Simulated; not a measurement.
Consider the formal exchange of groups at the Sn–C bond: `C=[CH][SnH2][Br]` + `CCO` → `[OH][SnH2][Br]` + `C=CCC`.

Computed with an electronic-structure code on PBE0-D4/def2-TZVP structures; ΔE is electronic, products minus reactants. CBS: MP2 limit from def2 TZ/QZ plus the TZ coupled-cluster correction, frozen cores. DFT in def2-TZVPP. def2 core potentials past Kr. For Br, Sn outer-core shells are correlated without core-valence functions, which leaves a few kJ/mol of doubt a bond. Scalar relativity is left out up to krypton. One conformer a species, not always the lowest.

CCSD(T)/CBS gives -88.5 kJ/mol.

Question: Another level gave -84.1 kJ/mol. Which?
A. HF/def2-TZVPP
B. RPA@PBE/def2-TZVPP
C. CCSD(T)/def2-TZVPP
D. B97M-V/def2-TZVPP

Answer: C. CCSD(T)/def2-TZVPP -84.1, HF/def2-TZVPP -88.8, B97M-V -97.4, RPA@PBE/def2-TZVPP -80.0 kJ/mol.

Largest T1 diagnostic among the species: 0.011.

Leaving LDA and LC-ωPBE aside and taking each functional with its dispersion term where it has one, the values, not all of them listed here, spread over 11.8 kJ/mol, from B97M-V to HSE06-D4. LDA lies +3.5 kJ/mol from PBE without D4. At CCSD(T), def2-SVP lies +6.9 kJ/mol from the extrapolated value and def2-TZVPP +4.3 kJ/mol.

CCSD(T)/CBS has its own doubt, a few kJ/mol and more with outer-core shells, so smaller differences from it don't rank the levels.

Wall times of runs on species here (6 to 12 atoms): PBE0-D4/def2-TZVPP single point (4 runs), 1.9 to 3.3 s each on 2 to 4 threads; HSE06-D4/def2-TZVPP single point (2 runs), 2.1 to 3.5 s each on 2 threads; PBE0-D4/def2-TZVP relaxation (4 runs), 14 to 94 s each on 2 to 4 threads; PBE0-D4/def2-TZVP vibrational analysis (4 runs), 63 s to 2.6 min each on 2 to 4 threads. The processor wasn't recorded. The program was a development build.
